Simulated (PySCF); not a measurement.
TaCpBr4, C5H5Br4Ta (singlet state).
SMILES: `[Br][Ta+]1234([Br])([Br])([Br])<-[cH]5[cH]->1[cH]->2[cH-]->3[cH]->45`

The closed-shell ground state was solved at several levels (PySCF, density fitting, gas phase). Geometry: PBE0-D3(BJ)/def2-SVP; no solvent, vibrations or thermal averaging. Atoms past krypton carry effective core potentials; spin–orbit coupling is left out.

```json
{"level": "KT2/pcSseg-1 (def2-TZVP on Ta)", "basis functions": "314", "HOMO (eV)": "-6.11", "LUMO (eV)": "-4.39", "gap (eV)": "1.72", "dipole (D)": "5.33"}
{"level": "B3LYP/def2-SVPD", "basis functions": "339", "HOMO (eV)": "-6.98", "LUMO (eV)": "-3.90", "gap (eV)": "3.08", "dipole (D)": "5.69"}
```

Problem. What might PBE0/pcSseg-1 (def2-TZVP on Ta) (314 basis functions) give for the same quantities?

Solution. HOMO -7.24 eV, LUMO -3.68 eV, gap 3.56 eV, dipole 5.76 D.

Problem. Over all these levels, which gives the widest orbital gap and which the narrowest?

Solution. PBE0/pcSseg-1 (def2-TZVP on Ta) (global hybrid, 25 % exact exchange) has the widest, 3.56 eV, and KT2/pcSseg-1 (def2-TZVP on Ta) (GGA) the narrowest, 1.72 eV. The two share the basis. From the narrowest to the widest the HOMO moves by -1.13 eV and the LUMO by +0.71 eV.

Problem. How far do the dipole and the HOMO energy spread over the levels?

Solution. The dipole runs from 5.33 to 5.76 D (mean 5.60 D) and the HOMO from -7.24 to -6.11 eV.

Wall time of the runs with 15 atoms in the input: KT2/pcSseg-1 Ta:def2-TZVP NMR shielding, 53 s; PBE0/pcSseg-1 Ta:def2-TZVP NMR shielding, 57 s; TDDFT B3LYP/def2-SVPD, 5.9 min. They ran on 2 threads of AMD EPYC 9R45. This isn't a like-for-like benchmark. The hosts were shared with other jobs.
